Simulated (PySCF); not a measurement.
Mo(CO)6, C6MoO6 (singlet state).
SMILES: `[O+]#[C-]->[Mo](<-[C-]#[O+])(<-[C-]#[O+])(<-[C-]#[O+])(<-[C-]#[O+])<-[C-]#[O+]`

Level of theory: PBE0-D3(BJ)/def2-SVP geometry optimisation, gas phase, def2 core potentials past Kr (PySCF).

Take the most abundant isotopes and a rigid rotor. 

**Question.** What are A, B and C (cm⁻¹)?

**Answer.** Ia = 854.61, Ib = 854.89, Ic = 855.46 u·Å²; 505379 MHz·u·Å²/I gives 591.4, 591.2 and 590.8 MHz, that is A = 0.01973, B = 0.01972, C = 0.01971 cm⁻¹.

**Question.** What kind of rotor is it?

**Answer.** A spherical top, as the point group Oh requires three equal moments.

The point group Oh allows no dipole (computed: 0.01 D), so a rigid rotor has no electric-dipole lines.

**Question.** Estimate the classical rotational partition function at 10 K, 50 K and 298.15 K.

**Answer.** Point group Oh, symmetry number σ = 24; q = (√π/σ)·√((kT/h)³/(ABC)), k/h = 20836.6 MHz/K: 489 at 10 K, 5460 at 50 K, 79600 at 298.15 K.

Not checked by PBE0-D3(BJ)/def2-SVP frequencies. These are rigid-rotor constants of the computed structure; measured ground-state constants (B0) also hold zero-point vibration.

Cost: the PBE0-D3(BJ)/def2-SVP geometry optimisation behind this (13 atoms in its input) took 3.3 min of wall time on 2 threads of Arm Neoverse V1, with a peak memory of 0.99 GiB. The host was shared with other jobs.
